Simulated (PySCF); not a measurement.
PySCF input (M06-2X/def2-TZVPD):

```python
from pyscf import gto, scf, dft

mol = gto.M(
    atom='''
    Se   -0.00000000   -0.00000000   -0.68077172
    Cl    0.00000000    0.00000000    1.36154344
    ''',
    basis='def2-tzvpd',
    charge=0,
    spin=1,
    symmetry='C2v',
    verbose=4,
)

mf = dft.UKS(mol, xc='m062x').density_fit(auxbasis='def2-universal-jkfit')
mf.grids.level = 4
mf.conv_tol = 1e-9
mf.max_cycle = 100
mf.max_memory = 1500
mf.kernel()
if not mf.converged:
    mf = mf.newton()
    mf.kernel(mf.make_rdm1())
mf.analyze()
```

Output from the last SCF cycle on, cut off within the list of alpha orbital energies:

```
Extra cycle  E= -2861.74992577317  delta_E= -1.22e-10  |g|= 4.76e-06  |ddm|= 1.66e-05
converged SCF energy = -2861.74992577317  <S^2> = 0.75532663  2S+1 = 2.0053196
**** SCF Summaries ****
Total Energy =                       -2861.749925773166069
Nuclear Repulsion Energy =             149.763579051021679
One-electron Energy =                -4277.070826043310262
Two-electron Energy =                 1265.557321219122514
Two-electron Coulomb Energy =         1381.054239112758978
DFT Exchange-Correlation Energy =     -115.496917893636464
HOMO-LUMO gap [eV] =                     4.577298960300173
Wave-function symmetry = B2
alpha occupancy for each irrep:     A1   A2   B1   B2
                                    13    1    6    6
beta  occupancy for each irrep:     A1   A2   B1   B2
                                    13    1    6    5
**** MO energy ****
alpha MO #1 (A1 #1), energy= -456.377885167185 occ= 1
alpha MO #2 (A1 #2), energy= -102.677415112917 occ= 1
alpha MO #3 (A1 #3), energy= -58.9433847574593 occ= 1
alpha MO #4 (B2 #1), energy= -53.0011818986173 occ= 1
alpha MO #5 (A1 #4), energy= -52.9989485405226 occ= 1
alpha MO #6 (B1 #1), energy= -52.9953995575998 occ= 1
alpha MO #7 (A1 #5), energy= -9.83971808299823 occ= 1
alpha MO #8 (A1 #6), energy= -8.17896756772049 occ= 1
alpha MO #9 (A1 #7), energy= -7.56105512845058 occ= 1
alpha MO #10 (B2 #2), energy= -7.55916558208306 occ= 1
alpha MO #11 (B1 #2), energy= -7.55561703044816 occ= 1
alpha MO #12 (B2 #3), energy= -6.12039688171087 occ= 1
alpha MO #13 (A1 #8), energy= -6.11734245726117 occ= 1
alpha MO #14 (B1 #3), energy= -6.10330073042638 occ= 1
alpha MO #15 (A1 #9), energy= -2.39239626552251 occ= 1
alpha MO #16 (B2 #4), energy= -2.39142512082237 occ= 1
alpha MO #17 (B1 #4), energy= -2.37869999200314 occ= 1
alpha MO #18 (A2 #1), energy= -2.37836176375578 occ= 1
alpha MO #19 (A1 #10), energy= -2.37446368715798 occ= 1
alpha MO #20 (A1 #11), energy= -0.987828809319566 occ= 1
alpha MO #21 (A1 #12), energy= -0.753781780895885 occ= 1
alpha MO #22 (A1 #13), energy= -0.48095864348273 occ= 1
alpha MO #23 (B2 #5), energy= -0.466011865898585 occ= 1
alpha MO #24 (B1 #5), energy= -0.45146766617456 occ= 1
alpha MO #25 (B2 #6), energy= -0.330342483405728 occ= 1
alpha MO #26 (B1 #6), energy= -0.299926251412243 occ= 1
alpha MO #27 (A1 #14), energy= -0.03142585727106 occ= 0
alpha MO #28 (A1 #15), energy= 0.0302082932580347 occ= 0
alpha MO #29 (B2 #7), energy= 0.0315265515577181 occ= 0
alpha MO #30 (B1 #7), energy= 0.0355372540751482 occ= 0
alpha MO #31 (A1 #16), energy= 0.0404452889788157 occ= 0
alpha MO #32 (A1 #17), energy= 0.0626585287817069 occ= 0
alpha MO #33 (B2 #8), energy= 0.0687202155146451 occ= 0
alpha MO #34 (B1 #8), energy= 0.0714945206900719 occ= 0
alpha MO #35 (A1 #18), energy= 0.118034885267967 occ= 0
alpha MO #36 (A2 #2), energy= 0.118054643624883 occ= 0
alpha MO #37 (B2 #9), energy= 0.162709746289703 occ= 0
alpha MO #38 (B1 #9), energy= 0.166102312210931 occ= 0
alpha MO #39 (A1 #19), energy= 0.194745326217203 occ= 0
alpha MO #40 (A1 #20), energy= 0.203009301524871 occ= 0
alpha MO #41 (A1 #21), energy= 0.238912328900094 occ= 0
alpha MO #42 (A2 #3), energy= 0.238961799964069 occ= 0
alpha MO #43 (A1 #22), energy= 0.25675509010132 occ= 0
alpha MO #44 (B2 #10), energy= 0.277328158875278 occ= 0
alpha MO #45 (B1 #10), energy= 0.280636318586067 occ= 0
alpha MO #46 (B2 #11), energy= 0.326050566258935 occ= 0
alpha MO #47 (B1 #11), energy= 0.333316794991092 occ= 0
alpha MO #48 (A1 #23), energy= 0.390103864034213 occ= 0
alpha MO #49 (A2 #4), energy= 0.394089595386051 occ= 0
alpha MO #50 (A1 #24), energy= 0.42251771554454 occ= 0
alpha MO #51 (B2 #12), energy= 0.430821069287976 occ= 0
alpha MO #52 (B1 #12), energy= 0.4397070424305 occ= 0
alpha MO #53 (A1 #25), energy= 0.46608440019557 occ= 0
alpha MO #54 (B2 #13), energy= 0.576485593760932 occ= 0
alpha MO #55 (B1 #13), energy= 0.581050220265745 occ= 0
alpha MO #56 (A1 #26), energy= 0.638543527625438 occ= 0
alpha MO #57 (A2 #5), energy= 0.638684137820647 occ= 0
alpha MO #58 (A1 #27), energy= 0.652513704319404 occ= 0
alpha MO #59 (B2 #14), energy= 0.683478883138813 occ= 0
alpha MO #60 (B1 #14), energy= 0.692099720005483 occ= 0
alpha MO #61 (A1 #28), energy= 0.715253690483458 occ= 0
alpha MO #62 (A1 #29), energy= 0.830117596491018 occ= 0
alpha MO #63 (A1 #30), energy= 1.15549635436967 occ= 0
alpha MO #64 (B2 #15), energy= 1.24862614821748 occ= 0
alpha MO #65 (B1 #15), energy= 1.26968355616012 occ= 0
alpha MO #66 (A1 #31), energy= 1.28089480148789 occ= 0
alpha MO #67 (A2 #6), energy= 1.28248100470304 occ= 0
alpha MO #68 (A1 #32), energy= 1.31988252924291 occ= 0
alpha MO #69 (A2 #7), energy= 1.32124132909795 occ= 0
alpha MO #70 (B2 #16), energy= 1.33304305685222 occ= 0
alpha MO #71 (B1 #16), energy= 1.33406511821116 occ= 0
alpha MO #72 (A1 #33), energy= 1.34071509779221 occ= 0
alpha MO #73 (B2 #17), energy= 1.46727215825543 occ= 0
alpha MO #74 (B2 #18), energy= 1.4872405015094 occ= 0
alpha MO #75 (B1 #17), energy= 1.48918905564323 occ= 0
alpha MO #76 (B1 #18), energy= 1.51902336806883 occ= 0
alpha MO #77 (A1 #34), energy= 1.53992789032986 occ= 0
alpha MO #78 (A1 #35), energy= 1.94410699752666 occ= 0
alpha MO #79 (A2 #8), energy= 1.94565938966122 occ= 0
alpha MO #80 (A1 #36), energy= 1.94814274725059 occ= 0
alpha MO #81 (B2 #19), energy= 1.97939193364091 occ= 0
alpha MO #82 (B1 #19), energy= 1.98530440197601 occ= 0
alpha MO #83 (A1 #37), energy= 2.07153213367485 occ= 0
alpha MO #84 (B2 #20), energy= 2.09681541498439 occ= 0
alpha MO #85 (B1 #20), energy= 2.09681885532359 occ= 0
alpha MO #86 (A2 #9), energy= 2.13702362390584 occ= 0
alpha MO #87 (A1 #38), energy= 2.13709452262971 occ= 0
alpha MO #88 (B2 #21), energy= 2.30998981109241 occ= 0
alpha MO #89 (B1 #21), energy= 2.31756924300921 occ= 0
alpha MO #90 (A1 #39), energy= 2.40713521944524 occ= 0
alpha MO #91 (B2 #22), energy= 2.47790635543969 occ= 0
alpha MO #92 (B1 #22), energy= 2.49208800118817 occ= 0
alpha MO #93 (A1 #40), energy= 3.18525526240578 occ= 0
alpha MO #94 (A2 #10), energy= 3.55852203688565 occ= 0
alpha MO #95 (A1 #41), energy= 3.55897138905626 occ= 0
alpha MO #96 (B2 #23), energy= 3.64169098479645 occ= 0
alpha MO #97 (B1 #23), energy= 3.67392439158037 occ= 0
alpha MO #98 (A1 #42), energy= 3.92162816005336 occ= 0
alpha MO #99 (A1 #43), energy= 6.6998593806871 occ= 0
alpha MO #100 (B2 #24), energy= 10.8432265234272 occ= 0
alpha MO #101 (B1 #24), energy= 10.8503374845279 occ= 0
alpha MO #102 (A1 #44), energy= 11.1939123174235 occ= 0
```
